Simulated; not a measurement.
Results of a calculation; reference values are marked as such.
Ni0.5+, 27.5 electrons, occupied as [Ar] 3d8.5 4s1 (fractional occupations, a model configuration). Code: a radial shooting solver on a logarithmic mesh with Libxc functionals. Model: scalar-relativistic Kohn-Sham, r2SCAN, spin-unpolarised, spherical densities, finite nucleus; meta-GGA in the generalised Kohn-Sham scheme; Fermi nuclear charge, rms radius 3.7757 fm.

Normalised radial functions P(r) = r R(r), r in bohr:

```
   r/bohr * 2p (the largest magnitude, 2.04, reaches the edge; | marks zero)
 0.002361 *
  0.00355 *
 0.005339 |*
 0.007964 |*
  0.01198 | *
  0.01801 |    *
  0.02708 |        *
  0.04073 |                *
  0.06125 |                            *
  0.09211 |                                           *
   0.1374 |                                                      *
   0.2066 |                                                     *
   0.3107 |                                    *
   0.4673 |              *
   0.7027 |  *
    1.057 *
    1.589 *
    2.371 *
    3.565 *
    5.361 *
    8.062 *
```

2p: eigenvalue -852.73 eV, 0 radial nodes, <r> = 0.215 bohr, 90 % of the charge inside 0.352 bohr.

Run time: the run behind this needed 0.09 s (wall time) on one thread (processor not recorded).
